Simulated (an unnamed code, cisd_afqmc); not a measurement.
System: GaSiH5, charge 0, singlet. GaSiH5 (SMILES [SiH3][GaH2]).
B3LYP-D3(BJ)/def2-TZVP minimum from the unnamed code:
```
Si
H 1 1.4842
H 1 1.4851 2 108.20
H 1 1.4877 2 107.69 3 115.86
Ga 1 2.4232 2 112.86 4 120.14
H 5 1.5752 1 121.74 2 -19.63
H 5 1.5758 6 117.83 1 178.76
```

Total energies in def2-SVP, 12 correlated electrons, 19 frozen orbitals. Radicals and triplets start from unrestricted determinants; spin-orbit coupling is neglected. Cores are frozen in correlated methods (noble-gas shells, and filled d and f shells in the p block). No relativity. AFQMC is phaseless with a CISD trial state; ± is one standard error, without the phaseless bias. Outlying blocks are dropped, and bars are widened where a walk drifts. Over all cases where full CI ran beside it in this data, AFQMC minus full CI had a median of +0.1 mEh and passed +0.4 mEh in a tenth of the cases.

The bar of a AFQMC/CISD walk is widened from 0.18 to 0.23 mEh, since its error had not levelled off in the blocking analysis, or few joins of blocks were possible.

```
method         program          energy (Eh)  minus CCSDT(Q) (mEh)
----------  ----------  -------------------  --------------------
HF             unnamed          -2214.72544                221.82
MP2            unnamed          -2214.89789                 49.38
CCSD           unnamed          -2214.94152                  5.74
CCSD(T)        unnamed          -2214.94611                  1.15
CCSDT(Q)       unnamed          -2214.94726                  0.00
AFQMC/CISD  cisd_afqmc  -2214.9473 ± 0.0003             0.0 ± 0.3
```

Rough core times of the unnamed code's runs on a shared machine: CCSD(T) under 20 s, CCSDT(Q) 70 s.
